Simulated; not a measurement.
Reactions of CH$_{8}$Si$_{2}$Te (`[SiH3]C[Te][SiH3]`).

Computed with an electronic-structure code on PBE0-D4/def2-TZVP structures; ΔE is electronic, products minus reactants. CCSD(T)/CBS adds triple-zeta CCSD(T) − MP2 to the extrapolated MP2 energy (def2 sets, frozen cores). This one scheme is used for every species. DFT in def2-TZVPP. def2 core potentials past Kr. For Ga, Ge, Te outer-core shells are correlated without core-valence functions, which leaves a few kJ/mol of doubt a bond. Scalar relativity is left out up to krypton. One conformer a species, not always the lowest. Close contacts that the SMILES don't draw, and that count in the energies: Te···B 2.46 Å in `BC[Te][SiH3]`.

```tsv
reaction	CCSD(T)/CBS(def2) (kJ/mol)
`[SiH3]C[Te][SiH3]` + ethane → `CC[Te][SiH3]` + `C[SiH3]`	2
`[SiH3]C[Te][SiH3]` + acetaldehyde → `CC(=O)[Te][SiH3]` + `C[SiH3]`	-29
`[SiH3]C[Te][SiH3]` → `C[SiH2][Te][SiH3]`	-102
`[SiH3]C[Te][SiH3]` + `[F][Ge]([F])([F])[Cl]` → `[F][Ge]([F])([F])[SiH3]` + `[SiH3][Te]CCl`	?
`[SiH3]C[Te][SiH3]` + `C=O` → `O=C[Te][SiH3]` + `C[SiH3]`	?
`[SiH3]C[Te][SiH3]` + `[F][GeH2][CH2]Cl` → `[SiH3][Te]CCl` + `[F][GeH2][CH2][SiH3]`	-6
`[SiH3]C[Te][SiH3]` + `BCC[SiH3]` → `BC[Te][SiH3]` + `[SiH3]CC[SiH3]`	-42
`[SiH3]C[Te][SiH3]` + `BC[CH2][GaH2]` → `[SiH3]C[CH2][GaH2]` + `BC[Te][SiH3]`	?
`[SiH3]C[Te][SiH3]` + HCl → `[SiH3][Te]CCl` + SiH₄	80
`[SiH3]C[Te][SiH3]` → `[SiH3]C([SiH3])[TeH]`	48
```

(1) Fill in the missing values. (Estimate.)

Largest T1 diagnostic: 0.016, for `O=C[Te][SiH3]`.

Results:

(1) Computed: `[SiH3]C[Te][SiH3]` + `[F][Ge]([F])([F])[Cl]` → `[F][Ge]([F])([F])[SiH3]` + `[SiH3][Te]CCl`: +109.0 kJ/mol; `[SiH3]C[Te][SiH3]` + `C=O` → `O=C[Te][SiH3]` + `C[SiH3]`: -31.0 kJ/mol; `[SiH3]C[Te][SiH3]` + `BC[CH2][GaH2]` → `[SiH3]C[CH2][GaH2]` + `BC[Te][SiH3]`: -44.0 kJ/mol.

Wall times of runs on species here (2 to 14 atoms): PBE0-D4/def2-TZVPP single point (22 runs), 0.2 to 6 s each; PBE0-D4/def2-TZVP relaxation (22 runs), 0.65 to 82 s each; PBE0-D4/def2-TZVP vibrational analysis (15 runs), 1.5 s to 5.2 min each; CCSD(T)/def2-TZVPP single point (22 runs), 0.25 s to 7.5 min each. They ran on 2 to 4 threads of various AMD EPYC, Arm Neoverse and Intel Xeon processors (where recorded). Some hosts were shared, so the times are rough. The program was a development build.
